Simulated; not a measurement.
Reactions of GaH$_{7}$SiSn, SMILES `[GaH2][SiH2][SnH3]`.

Gas-phase electronic energies from the program, PBE0-D4/def2-TZVP geometries. CBS: MP2 limit from def2 TZ/QZ plus the TZ coupled-cluster correction, frozen cores. This one scheme is used for every species. Elements past krypton have def2 core potentials. For Ga, Sn outer-core shells are correlated without core-valence functions, which leaves a few kJ/mol of doubt a bond. Scalar relativity is left out up to krypton. Each species was taken in one conformer, which may not be the lowest. Close contacts that the SMILES don't draw, and that count in the energies: Ga···O 2.24 Å in `O[SiH2][CH2][GaH2]`.

Problem. Order these by ΔE at CCSD(T)/CBS, lowest first. (Estimate.)
A. `[GaH2][SiH2][SnH3]` + NH₃ → `N[SiH2][GaH2]` + `[SnH4]`
B. `[GaH2][SiH2][SnH3]` + SiH₄ → `[SiH3][SiH2][SnH3]` + `[GaH3]`
C. `[GaH2][SiH2][SnH3]` + `C[SiH2]O` → `O[SiH2][CH2][GaH2]` + `[SiH3][SnH3]`
D. `[GaH2][SiH2][SnH3]` → `[GaH2][SnH3]` + `[SiH2]`
E. `[GaH2][SiH2][SnH3]` + `[CH3][AlH][SH]` → `[CH3][AlH][S][GaH2]` + `[SiH3][SnH3]`
F. `[GaH2][SiH2][SnH3]` + `[CH3][AlH][OH]` → `[CH3][AlH][O][SiH2][GaH2]` + `[SnH4]`

Solution. E (-18.7 kcal/mol), F (-12.2 kcal/mol), C (-0.3 kcal/mol), A (+2.8 kcal/mol), B (+5.8 kcal/mol), D (+57.2 kcal/mol).

Largest T1 diagnostic: 0.014, for `[SiH2]`.

Wall-clock times of runs on species here: PBE0-D4/def2-TZVP vibrational analysis (16 runs), 0.9 s to 2.4 min each. They ran on 2 to 4 threads of various AMD EPYC and Arm Neoverse processors (where recorded), plus one NVIDIA H100 GPU for 2 of the runs. Some shared hosts and GPUs; development build.
